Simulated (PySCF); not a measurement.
**Finite-field polarisability of F⁻ (fluorine, charge -1)**

[Ne], closed-shell 1S. Calculation: PySCF 2.14, in aug-cc-pCVTZ-DK; scalar relativity by spin-free X2C-1e. Frozen: 1s2. Energy changes in a uniform field (μhartree):

| axis | F (au) | HF | MP2 | CCSD | CCSD(T) |
| --- | --- | --- | --- | --- | --- |
| x | 0.0053 | -99.950 | -125.603 | -118.591 | -124.007 |
| x | 0.0106 | -400.092 | -502.864 | -474.784 | -496.494 |

Task: Derive α along x at CCSD(T) from the two fields.

Result: With ΔE = −αF²/2 − γF⁴/24, α = −(16 ΔE(F) − ΔE(2F))/(6F²) = 8.827 bohr³.

Task: And the mean polarisability at each level?

Result: HF 7.115, MP2 8.940, CCSD 8.441, CCSD(T) 8.827 bohr³.

The polarisability of an anion needs two sets of diffuse s and p functions; this basis lacks them, so these values show the method and not the converged property.
